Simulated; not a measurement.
Energy difference 2 R1 → P1, each structure at its B3LYP-D3(BJ)/def2-SVP stationary point, reached from a drawn start (curvature not checked).
R1, Cl3Ga (SMILES [Cl][Ga]([Cl])[Cl]) (charge 0, multiplicity 1):
```xyz
4

Ga    -0.00006     0.00000     0.00000
Cl     2.13439     0.00000     0.00000
Cl    -1.06716     1.84855     0.00000
Cl    -1.06716    -1.84855     0.00000
```
P1, Cl6Ga2 (SMILES [Cl][Ga-]1([Cl])[Cl+][Ga-]([Cl])([Cl])[Cl+]1) (charge 0, multiplicity 1):
```csv
atom,x (Å),y (Å),z (Å)
Ga,0.0000,0.0000,1.6594
Ga,0.0000,0.0000,-1.6594
Cl,1.6709,0.0000,0.0000
Cl,-1.6709,0.0000,0.0000
Cl,0.0000,1.8880,2.6613
Cl,0.0000,-1.8880,2.6613
Cl,0.0000,1.8880,-2.6613
Cl,0.0000,-1.8880,-2.6613
```

P less R. No zero-point or thermal terms; no spin–orbit coupling.

Frozen-core correlation throughout. In cc and def2 sets filled d and f shells under p-block atoms count as core.

The values were computed with an electronic-structure code (Gaussian orbitals). Each number belongs to the level named beside it.

Total energies in hartree:

```csv
structure,PBE/def2-TZVPP,r2SCAN/def2-TZVPP,CCSD(T)/def2-TZVPP
R1,-3304.809238,-3305.566966,-3302.675676
P1,-6609.650354,-6611.173501,-6605.390939
```

Q: Work out the reaction energy at each level in eV (1 hartree = 27.21139 eV), and say how far PBE/def2-TZVPP lies from CCSD(T)/def2-TZVPP.

A: 
- PBE/def2-TZVPP: (-6609.650354) − 2 × (-3304.809238) = -0.031878 hartree = -0.867 eV
- r2SCAN/def2-TZVPP: (-6611.173501) − 2 × (-3305.566966) = -0.039569 hartree = -1.077 eV
- CCSD(T)/def2-TZVPP: (-6605.390939) − 2 × (-3302.675676) = -0.039587 hartree = -1.077 eV
PBE/def2-TZVPP less CCSD(T)/def2-TZVPP: 0.210 eV. CCSD(T)/def2-TZVPP is the level counted from, the highest shown, and no exact or measured value.

The program is a quantum-chemistry and plane-wave code.
